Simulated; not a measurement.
Values are calculated unless marked as measured or tabulated.
Ne5+, 5 electrons, occupied as [He] 2s2 2p1 (the NIST ground configuration). Level of theory: scalar-relativistic Kohn-Sham, PBE, spin-polarised, spherical densities, point nucleus; open shells are filled with parallel spins first (a radial shooting solver on a logarithmic mesh with Libxc functionals).

Local quantities along the radius. ELF = 1/(1 + alpha^2) is the electron localisation function; alpha = (tau - tau_W)/tau_unif compares the Pauli kinetic energy density with that of the uniform gas (summed over spins); 4 pi r^2 rho is in e/bohr; s = |grad rho|/(2 (3 pi^2)^(1/3) rho^(4/3)) is the reduced gradient. tau is taken from the large components.

r (bohr)    ELF     alpha  4 pi r^2 rho       s
0.009822  1.000  0.001919        0.6466  0.4105
0.01239   1.000  0.002057        0.9756  0.4153
0.0155    1.000  0.002242         1.433  0.4223
0.01939   1.000  0.002503         2.072  0.4319
0.02426   1.000  0.002880         2.939  0.4448
0.03035   1.000  0.003443         4.067  0.4620
0.03796   1.000  0.004323         5.460  0.4849
0.0475    1.000  0.005774         7.057  0.5153
0.05942   1.000  0.008344         8.699  0.5563
0.07494   1.000   0.01357         10.15  0.6146
0.09375   0.999   0.02459         10.93  0.6932
0.1173    0.997   0.05177         10.74  0.8039
0.1467    0.983    0.1297         9.447  0.9599
0.1836    0.869    0.3878         7.323   1.164
0.2297    0.385     1.263         5.084   1.339
0.2873    0.096     3.065         3.588   1.165
0.3595    0.109     2.865         3.298  0.5775
0.4533    0.468     1.067         3.921  0.3594
0.5672    0.846    0.4267         4.427  0.5182
0.7096    0.927    0.2802         4.013  0.8085
0.8877    0.927    0.2814         2.718   1.251
1.111     0.867    0.3916         1.306   2.031
1.389     0.640    0.7504        0.4195   3.638
1.738     0.188     2.076       0.08242   7.563
2.175     0.012     8.934      0.008789   19.05
2.743     0.000     70.71     0.0003918   63.80

On this mesh the ELF has minima near r = 0.32 bohr, which separate the shells, and maxima near 0.79 (0.93).

Timing: the run behind this needed 0.07 s (wall time) on one thread of Intel Xeon Platinum 8559C. The host was shared with other jobs, which can slow a run.
